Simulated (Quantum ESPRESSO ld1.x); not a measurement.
As4+, 29 electrons, occupied as [Ar] 3d10 4s1 (the NIST ground configuration). All-electron calculation, scalar-relativistic Kohn-Sham, LDA (Slater exchange, VWN5 correlation), spin-polarised, spherical densities, point nucleus; open shells are filled with parallel spins first. Program: ld1.x of Quantum ESPRESSO 7.5.

Unscreened Slater integrals over Kohn-Sham orbitals (cm^-1). They are taken over the spin-up orbitals.

| integral | value |
|---|---|
| F0(4s,4s) | 118420 |
| F0(4s,3d) | 148910 |
| G2(4s,3d) | 15327 |
| F0(4s,3p) | 150320 |
| G1(4s,3p) | 11183 |
| F0(4s,3s) | 150760 |
| G0(4s,3s) | 8220.1 |
| F0(3d,3d) | 302140 |
| F2(3d,3d) | 142470 |
| F4(3d,3d) | 89166 |
| F0(3d,3p) | 310160 |
| F2(3d,3p) | 147840 |
| G1(3d,3p) | 180400 |
| G3(3d,3p) | 110840 |
| F0(3d,3s) | 314180 |
| G2(3d,3s) | 137300 |
| F0(3p,3p) | 321340 |
| F2(3p,3p) | 160620 |
| F0(3p,3s) | 325410 |
| G1(3p,3s) | 215000 |
| F0(3s,3s) | 329930 |

Time and hardware: the run behind this took 0.8 s on one thread (processor not recorded).
